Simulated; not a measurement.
An input meant for [W(PH2)(CO)5]- (C5H2O5PW⁻) (charge -1, singlet).

```yaml
crystal:
  periodic: [false, false, false]
  atoms:
    - {symbol: W, position_ang: [0.003053, -0.150058, -0.362007]}
    - {symbol: P, position_ang: [-0.015629, -0.115841, 2.339033]}
    - {symbol: H, position_ang: [1.011675, 0.882153, 2.562989]}
    - {symbol: H, position_ang: [-1.053243, 0.874536, 2.548861]}
    - {symbol: C, position_ang: [0.016584, -0.126515, -2.362646]}
    - {symbol: O, position_ang: [0.024479, -0.091906, -3.540724]}
    - {symbol: C, position_ang: [2.050525, -0.160820, -0.206852]}
    - {symbol: O, position_ang: [3.213238, -0.169526, -0.073365]}
    - {symbol: C, position_ang: [-2.046342, -0.155724, -0.234514]}
    - {symbol: O, position_ang: [-3.210738, -0.161345, -0.116480]}
    - {symbol: C, position_ang: [0.004055, 1.894181, -0.140990]}
    - {symbol: O, position_ang: [0.004298, 3.049007, 0.043893]}
    - {symbol: C, position_ang: [-0.000022, -2.200365, -0.270337]}
    - {symbol: O, position_ang: [-0.001942, -3.367787, -0.186839]}
basis:
  gaussian: {orbitals: def2-TZVPP, final_grid: {core_spheres: 5, valence_spheres: 4, degree: 11}}
total_charge: -1
hamiltonian: {xc: {name: PBE0}, dispersion: d4}
correlation: {electrons: outside_noble_gas}
scf: {omitted_lower_state_checks: [starts]}
```

```sh
$ dft run in.yaml --threads 4 --pin off --events-out ev --progress --plain --max-ram 6963MiB
```

Shortened log:

```
Error: invalid value for `correlation`: name a method or an active space
```

In the def2 sets W takes a core potential; there is no spin–orbit coupling. The highest occupied level of an anion often lies above zero with these methods, and sets without diffuse functions describe the outer electron poorly.

Time and hardware: the calculation behind this (14 atoms in its input) lasted 0.05 s of wall time on 4 threads of Arm Neoverse V1. The host was shared with other jobs. The program was a development build.
